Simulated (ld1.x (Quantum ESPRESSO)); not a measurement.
# PBE PAW dataset for vanadium (V), fully relativistic all-electron reference.

```
Element                 : V
Generator               : ld1.x (Quantum ESPRESSO) 7.5
Type                    : PAW
Functional              : PBE
Relativity              : fully relativistic
Frozen core             : [Ne]
Valence charge          : 13
Reference configuration : 3s2 3p6 3d3 4s1.5 4p0 (charge +0.5)
Partial waves           : 3s (bound): rcut 1.45, rcutus 1.60 bohr; 4s (bound): rcut 1.45, rcutus 1.60 bohr; 3p (bound): rcut 1.55, rcutus 1.85 bohr; 4p (bound, empty): rcut 1.55, rcutus 1.85 bohr; 3d (bound): rcut 0.85, rcutus 1.15 bohr; 3d channel at 0.3 Ry: rcut 0.85, rcutus 1.15 bohr
Local potential         : all-electron potential smoothed inside 0.90 bohr (lloc = -1)
Core correction         : Bessel-smoothed model core inside 1.10 bohr
Augmentation charge     : BESSEL, radius 0.85 bohr
```

Open shells are filled in proportion to 2j + 1 (rel_dist='average').

What the tests gave:

```
Configuration tests : test run stopped at test 1 of 7 (negative rho)
```

The ghost test of this file was not conclusive.

Generation and tests took about 2.1 s on one core of a shared server CPU.
